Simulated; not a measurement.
The fermium ion Fm+ inside a hard spherical wall (all orbitals vanish at R), configuration held at [Rn] 5f12 7s1 and not refilled when levels cross. Calculated with a radial shooting solver on a logarithmic mesh with Libxc functionals: scalar-relativistic Kohn-Sham, r2SCAN, spin-polarised, spherical densities, finite nucleus; open shells are filled with parallel spins first (spin-orbit coupling, left out, can overturn this in heavy ions); meta-GGA in the generalised Kohn-Sham scheme; Fermi nuclear charge, rms radius 5.89 fm (estimated from 0.836 A^(1/3) + 0.57 fm). Eigenvalues in eV for spin up, with the zero of energy where the potential of the charges vanishes at infinity; a dash marks a level that is unbound or too diffuse for the functional's potential to be trusted. A positive occupied level is held by the wall or, in an anion where self-interaction has pushed it up, behind a barrier. The pressure on the wall is -dE/dV.

| R (bohr) | E (hartree) | kinetic (hartree) | e(6s) | e(6p) | e(5f) | e(7s) | e(6d, empty) | e(7p, empty) | pressure (GPa) |
|---|---|---|---|---|---|---|---|---|---|
| free | -34696.6832 | 42396.111 | -68.571 | -32.966 | -12.559 | -10.033 | -6.346 | -5.130 | 0 |
| 15 | -34696.6832 | 42396.111 | -68.571 | -32.966 | -12.559 | -10.033 | -6.346 | -5.130 | < 0.0001 |
| 12 | -34696.6832 | 42396.111 | -68.570 | -32.965 | -12.558 | -10.033 | -6.345 | -5.122 | 0.000163 |
| 7 | -34696.6756 | 42396.182 | -68.317 | -32.723 | -12.310 | -9.719 | -6.023 | -3.952 | 0.462 |
| 4 | -34696.3295 | 42398.036 | -65.084 | -29.809 | -8.960 | -0.762 | -0.752 | 13.504 | 77.4 |
| 3 | -34694.7900 | 42405.733 | -57.602 | -22.042 | -0.424 | 25.419 | 12.693 | 52.324 | 943 |
| 2.5 | -34691.4092 | 42421.175 | -46.541 | -8.685 | 12.298 | 66.777 | 33.619 | 106.47 | 4310 |
| 2 | -34679.5237 | 42469.993 | -17.348 | 29.599 | 42.341 | 173.11 | 89.104 | 235.54 | 25400 |

Time and hardware: 8 timed runs behind this took 0.35 to 0.46 s of wall time each (median 0.42 s), on one thread (processor not recorded).
